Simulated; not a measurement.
Isoelectronic series with 47 electrons, each ion in its NIST ground configuration. All-electron calculation, Dirac Kohn-Sham, PBE, spin-unpolarised, spherical densities, point nucleus; open shells fill j = l - 1/2 first. Program: a radial shooting solver on a logarithmic mesh with Libxc functionals. Total energies (hartree) and orbital eigenvalues (Ry) (* marks an orbital that is empty in some or all of the ions):

| ion | configuration | E (hartree) | 5s1/2* | 4d5/2 | 4d3/2 |
|---|---|---|---|---|---|
| Ag | [Kr] 4d10 5s1 | -5317.24063 | -0.32384 | -0.53107 | -0.57199 |
| Te5+ | [Kr] 4d10 5s1 | -6791.28192 | -4.78014 | -7.21784 | -7.32885 |
| La10+ | [Kr] 4d10 5s1 | -8472.0874 | -11.88025 | -17.79036 | -18.01878 |
| Sm15+ | [Kr] 4d10 4f1 | -10365.7577 | -21.06065 | -31.09955 | -31.50080 |
| Ho20+ | [Kr] 4d10 4f1 | -12481.2499 | -32.79173 | -48.16727 | -48.82726 |
| Hf25+ | [Kr] 4d10 4f1 | -14827.1818 | -46.89584 | -68.47173 | -69.49300 |
| Ir30+ | [Kr] 4d10 4f1 | -17415.1675 | -63.43160 | -91.98071 | -93.48973 |
| Pb35+ | [Kr] 4d10 4f1 | -20259.4200 | -82.48719 | -118.6805 | -120.8307 |
| Fr40+ | [Kr] 4d10 4f1 | -23377.4891 | -104.1796 | -148.5667 | -151.5415 |
| U45+ | [Kr] 4d10 4f1 | -26791.3605 | -128.6591 | -181.6403 | -185.6564 |
| Bk50+ | [Kr] 4d10 4f1 | -30529.1277 | -156.1180 | -217.9051 | -223.2161 |
| No55+ | [Kr] 4d10 4f1 | -34627.6344 | -186.8054 | -257.3663 | -264.2663 |

Cost: 12 timed runs behind this took 0.14 to 0.15 s of wall time each (median 0.15 s), on one thread (processor not recorded).
